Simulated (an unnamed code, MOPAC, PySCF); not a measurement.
Pair of molecules: HF (SMILES F) (first 2 atoms) with H4OSi (SMILES O[SiH3]); geometry from B3LYP-D3(BJ)/def2-TZVP, rigid monomers moved along the line of their centres of mass till H2···O3 is 3.02 Å.
(charge 0, multiplicity 1):
```xyz
8

F      1.0115    -1.0279     0.1895
H      0.8410    -0.8343     1.0964
O     -0.0061     0.0168     3.8666
Si    -1.2093     1.0399     4.4141
H      0.5467    -0.4403     4.5063
H     -2.1802     0.2918     5.2434
H     -1.8457     1.5641     3.1945
H     -0.6231     2.1321     5.2225
```

Counterpoise-corrected where a basis set is named; no monomer relaxation. Rows marked so take none.

Correlated levels freeze the cores. CBS(a, b) extrapolates the correlation energy as X⁻³ and adds the Hartree–Fock energy of set b. Rows in 3-21G, 6-31G* carry no dispersion term and start afresh at each structure (6-31G* with six Cartesian d functions). MP2/6-31G* freezes PySCF's default core. The state reached by PM3, PM6, PM7 isn't checked; PM7 holds dispersion and hydrogen-bond terms.

Codes used: unnamed code (Gaussian orbitals); MOPAC for PM3, PM6, PM7 (differences of heats of formation); PySCF for 3-21G rows, 6-31G* rows, the dispersion terms. Values without a source in brackets are computed.

Other levels give for the interaction energy: PBE/def2-TZVPPD -2.28; B3LYP/def2-TZVPPD -2.21; B3LYP-D3(BJ)/def2-TZVPPD -2.49; wB97M-V/def2-TZVPPD -2.41; MP2/CBS(aug-cc-pV(D+d)Z, aug-cc-pV(T+d)Z) + ΔCCSD(T)/aug-cc-pV(D+d)Z -2.44 kcal/mol.

What do these common cheap choices give for the same quantity: PM3, PM6, PM7, HF/3-21G (no counterpoise), HF/6-31G* (no counterpoise), BP86/6-31G* (no counterpoise), B3LYP/6-31G* (no counterpoise), MP2/6-31G* (no counterpoise)?

PM3 -1.53; PM6 -1.19; PM7 -1.99; HF/3-21G (no counterpoise) -3.74; HF/6-31G* (no counterpoise) -3.09; BP86/6-31G* (no counterpoise) -2.50; B3LYP/6-31G* (no counterpoise) -2.85; MP2/6-31G* (no counterpoise) -3.14 kcal/mol. They span -3.74 to -1.19 kcal/mol.

The unnamed code is a first-principles code.
